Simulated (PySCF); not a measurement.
Correlation energy of Cl⁻ (chlorine, charge -1)

[Ar], closed-shell 1S. Calculation: PySCF 2.14, in aug-cc-pCVTZ-DK with one added diffuse shell each of s, p, d, f type (9s8p6d4f, 91 functions); scalar relativity by spin-free X2C-1e. Frozen: 1s2; 16 electrons correlated.

```json
{"level": "CCSD", "correlation energy (mhartree)": "-525.60"}
{"level": "(T)", "correlation energy (mhartree)": "-12.30"}
{"level": "CCSD(T)", "correlation energy (mhartree)": "-537.90"}
```

Diagnostics: T1 = 0.0047, D1 = 0.0099, largest double amplitude 0.029.

Cost of the coupled-cluster step: about 22 core-seconds, for 16 correlated electrons.

Iterations:

```
CC2 = 0
CCSD nocc = 8, nmo = 90
frozen orbitals [0]
max_cycle = 100
direct = 0
conv_tol = 1e-08
conv_tol_normt = 1e-06
diis_space = 8
diis_start_cycle = 0
Init t2, MP2 energy = -461.495259068022  E_corr(MP2) -0.513567556531214
Init E_corr(CCSD) = -0.513567556545929
cycle = 1  E_corr(CCSD) = -0.520370510000155  dE = -0.00680295345  norm(t1,t2) = 0.0271474
cycle = 2  E_corr(CCSD) = -0.524909937867569  dE = -0.00453942787  norm(t1,t2) = 0.00840171
cycle = 3  E_corr(CCSD) = -0.525258809279107  dE = -0.000348871412  norm(t1,t2) = 0.00375343
cycle = 4  E_corr(CCSD) = -0.525608440008986  dE = -0.00034963073  norm(t1,t2) = 0.00131105
cycle = 5  E_corr(CCSD) = -0.525631621499057  dE = -2.31814901e-05  norm(t1,t2) = 0.000567334
cycle = 6  E_corr(CCSD) = -0.525611016768219  dE = 2.06047308e-05  norm(t1,t2) = 0.000248886
cycle = 7  E_corr(CCSD) = -0.525601632973644  dE = 9.38379458e-06  norm(t1,t2) = 6.71728e-05
cycle = 8  E_corr(CCSD) = -0.525602938343875  dE = -1.30537023e-06  norm(t1,t2) = 3.1566e-05
cycle = 9  E_corr(CCSD) = -0.525604460797798  dE = -1.52245392e-06  norm(t1,t2) = 6.99641e-06
cycle = 10  E_corr(CCSD) = -0.525604258138349  dE = 2.02659449e-07  norm(t1,t2) = 2.37838e-06
cycle = 11  E_corr(CCSD) = -0.525604224132781  dE = 3.40055679e-08  norm(t1,t2) = 7.13993e-07
cycle = 12  E_corr(CCSD) = -0.525604222765335  dE = 1.36744616e-09  norm(t1,t2) = 1.85775e-07
CCSD converged
E(CCSD) = -461.5072957342562  E_corr = -0.5256042227653352
CCSD(T) correction = -0.0123038152693053
```
